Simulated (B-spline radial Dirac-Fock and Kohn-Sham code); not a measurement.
# Form factor and incoherent scattering function of Te²⁷⁺

System: tellurium as Te²⁷⁺, configuration [Ar] 3d7.

Calculated with a B-spline atomic structure program, using Dirac-Fock densities. f₀ is the Fourier transform of the spherical electron density, S the Waller-Hartree incoherent function, and s = sin θ/λ. The electron scattering factor follows from the Mott-Bethe formula f_e = 0.023934 Å⁻¹·(Z − f₀)/s².

```tsv
s (Å⁻¹)	f₀	S	f_e (Å)
0	25.000	0.000	–
0.09	24.905	0.084	80.061
0.11	24.858	0.125	53.688
0.14	24.770	0.202	33.251
0.16	24.701	0.263	25.523
0.2	24.535	0.409	16.434
0.24	24.334	0.585	11.496
0.29	24.035	0.844	7.958
0.34	23.688	1.145	5.862
0.41	23.124	1.630	4.111
0.5	22.283	2.345	2.845
0.6	21.223	3.234	2.046
0.72	19.823	4.388	1.486
0.87	17.967	5.888	1.076
1.04	15.853	7.567	0.800
1.25	13.410	9.497	0.591
1.51	10.858	11.571	0.432
1.82	8.615	13.582	0.313
2.19	6.917	15.450	0.225
2.63	5.769	17.150	0.160
3.17	4.899	18.747	0.112
3.81	4.053	20.179	0.079
4.59	3.129	21.426	0.056
```

f₀ starts at the number of electrons, 25, and has fallen to half at s ≈ 1.34 Å⁻¹. The sum of ⟨r²⟩ over the electrons is 1.600 bohr². For an ion f_e diverges as s goes to zero, because of the net charge.
